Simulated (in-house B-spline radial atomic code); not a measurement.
Successive ionisation energies of rutherfordium; each step leads to the configuration of the next row (after the last: [Rn] 5f11). Dirac energy differences include first-order Breit, QED and recoil terms. NIST's values go from ground level to ground level; the uncertainty of those that are theory runs from under 0.1 % in few-electron ions to several per cent in heavy many-electron ones. Computed with a B-spline radial code for spherical atoms: Dirac-Hartree-Fock, average of the configuration, finite nuclei.

```tsv
ion	configuration	ionisation energy (eV)	tabulated value (eV)	tabulated kind	computed minus tabulated (eV)	highest orbital	largest mean radius (bohr)
Rf	[Rn] 5f14 6d2 7s2	4.54	6.02	tabulated theory	-1.48	6d5/2	3.4545
Rf+	[Rn] 5f14 6d1 7s2	?	?	tabulated theory	?	?	?
Rf2+	[Rn] 5f14 7s2	?	?	tabulated theory	?	?	?
Rf3+	[Rn] 5f14 7s1	30.54	31.87	tabulated theory	-1.33	7s1/2	2.7935
Rf4+	[Rn] 5f14	62.46	64	tabulated theory	-1.54	5f7/2	1.4883
Rf5+	[Rn] 5f13	82.36	77	tabulated theory	5.36	5f7/2	1.4448
Rf6+	[Rn] 5f12	103.27	102	tabulated theory	1.27	5f7/2	1.4056
```

**Question.** Fill in the row of Rf+.

**Answer.** ionisation energy (eV): 12.84; tabulated value (eV): 14.35; computed minus tabulated (eV): -1.51; highest orbital: 6d5/2; largest mean radius (bohr): 3.1536.

**Question.** Fill in the row of Rf2+.

**Answer.** ionisation energy (eV): 22.14; tabulated value (eV): 23.84; computed minus tabulated (eV): -1.70; highest orbital: 7s1/2; largest mean radius (bohr): 2.9284.

**Question.** Where is the largest jump?

**Answer.** From Rf to Rf+, by a factor of 2.83 (4.5371 to 12.842 eV); the highest orbital goes from 6d5/2 to 6d5/2.

Where a p, d or f electron is removed, the computed value is a mean over both j, so it misses the tabulated one by a part of the spin-orbit splitting; averaging over terms and missing correlation add to the gap, relatively most at low charge.

Time and hardware: 8 timed runs behind this took 1.5 to 3.6 s of wall time each (median 1.9 s), on one thread (processor not recorded).
